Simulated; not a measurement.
A set of 12 reactions (carbene extrusion), with CCSD(T)/CBS values in kJ/mol:

| reaction | ΔE |
| --- | --- |
| `[CH3][Zn][Br]` → `[CH2]` (triplet) + `[ZnH][Br]` | 470.5 |
| `CNC(O)(F)F` → `[CH2]` (triplet) + `NC(O)(F)F` | 408.6 |
| `FC[SiH](F)Cl` → `[CH]F` + `F[SiH2]Cl` | 383.7 |
| `CC(O)F` → `[CH]F` + CH₃OH | 437.1 |
| `CB[SiH2]N` → `B[SiH2]N` + `[CH2]` (triplet) | 485.1 |
| `OC(F)C1C=C1` → `[CH]F` + `OC1C=C1` | 404.8 |
| `C#CCC#N` → `C#CC#N` + `[CH2]` (triplet) | 437.6 |
| `O[CH2][SnH2][SH]` → `[CH2]` (triplet) + `[OH][SnH2][SH]` | 330.5 |
| `FCO[SiH2][SeH]` → `[CH]F` + `O[SiH2][SeH]` | 352.3 |
| `C[S][Al]([CH3])[Cl]` → `C[S][AlH][Cl]` + `[CH2]` (triplet) | 487.3 |
| `F/C(=C/C(F)F)C(F)F` → `FC(F)=CC(F)F` + `[CH]F` | 375.5 |
| `C=CSCC` → `C=CSC` + `[CH2]` (triplet) | 444.3 |

Calculated with an electronic-structure code (gas phase, PBE0-D4/def2-TZVP geometries, no zero-point term in ΔE). CCSD(T)/CBS adds triple-zeta CCSD(T) − MP2 to the extrapolated MP2 energy (def2 sets, frozen cores). This one scheme is used for every species. DFT in def2-TZVPP. B3LYP here is the variant with VWN-RPA as its local correlation; programs differ in this. Triplets are unrestricted, without spin–orbit coupling. def2 core potentials past Kr. For Br, Se, Sn outer-core shells are correlated without core-valence functions, which leaves a few kJ/mol of doubt a bond. Scalar relativity is left out up to krypton. Each species was taken in one conformer, which may not be the lowest.

**Question.** Give the mean, mean absolute and largest difference (level minus CCSD(T)/CBS, kJ/mol) for: PBE0-D4, B3LYP-D4, ωB97X-V, ωB97M-V, B2PLYP, PBE, PBE0, B3LYP, HF/def2-TZVPP, MP2/def2-TZVPP, HF/def2-QZVPP, MP2/def2-QZVPP, HF/CBS(def2), CCSD/CBS(def2). (Estimate.)

**Answer.** Computed: 
```json
{"level": "PBE0-D4", "mean": "8.6", "mean absolute": "12.5", "largest": "26.6"}
{"level": "B3LYP-D4", "mean": "-5.1", "mean absolute": "6.4", "largest": "-16.3"}
{"level": "ωB97X-V", "mean": "8.8", "mean absolute": "8.8", "largest": "15.6"}
{"level": "ωB97M-V", "mean": "1.5", "mean absolute": "2.9", "largest": "6.3"}
{"level": "B2PLYP", "mean": "-7.2", "mean absolute": "7.5", "largest": "-16.1"}
{"level": "PBE", "mean": "3.4", "mean absolute": "6.4", "largest": "-13.3"}
{"level": "PBE0", "mean": "2.9", "mean absolute": "11.7", "largest": "20.4"}
{"level": "B3LYP", "mean": "-15.6", "mean absolute": "15.6", "largest": "-24.6"}
{"level": "HF/def2-TZVPP", "mean": "-106.4", "mean absolute": "106.4", "largest": "-160.4"}
{"level": "MP2/def2-TZVPP", "mean": "9.6", "mean absolute": "10.3", "largest": "24.5"}
{"level": "HF/def2-QZVPP", "mean": "-106.9", "mean absolute": "106.9", "largest": "-159.9"}
{"level": "MP2/def2-QZVPP", "mean": "14.5", "mean absolute": "14.5", "largest": "26.1"}
{"level": "HF/CBS(def2)", "mean": "-106.9", "mean absolute": "106.9", "largest": "-159.8"}
{"level": "CCSD/CBS(def2)", "mean": "-7.8", "mean absolute": "7.8", "largest": "-12.7"}
```

The largest T1 diagnostic in the set is 0.018, for `[CH]F` (customary mark 0.02).

CCSD(T)/CBS is a level of theory with its own doubt, and the functionals carry their triple-zeta basis error, so these figures describe this set and don't rank the functionals.

Wall times of runs on species here (3 to 13 atoms): PBE0-D4/def2-TZVPP single point (26 runs), 0.5 to 10 s each on 2 to 4 threads, plus one NVIDIA H100 GPU for 2 of the runs; B97M-V/def2-TZVPP single point (21 runs), 1.1 to 19 s each on 2 to 4 threads, plus one NVIDIA H100 GPU for one of the runs; wB97M-V/def2-TZVPP single point (26 runs), 1.6 to 25 s each on 2 to 4 threads, plus one NVIDIA H100 GPU for 2 of the runs; CCSD(T)/def2-QZVPP single point (4 runs), 5.5 to 87 s each on 2 threads, plus one NVIDIA H100 GPU for one of the runs; PBE0-D4/def2-TZVP relaxation (26 runs), 2.4 s to 2.5 min each on 2 to 4 threads, plus one NVIDIA H100 GPU for 2 of the runs; PBE0-D4/def2-TZVP vibrational analysis (20 runs), 1.9 s to 3.9 min each on 2 to 4 threads, plus one NVIDIA H100 GPU for one of the runs. They ran on various AMD EPYC, Arm Neoverse and Intel Xeon processors (where recorded). Some hosts and some GPUs were shared with other jobs. The program was a development build.
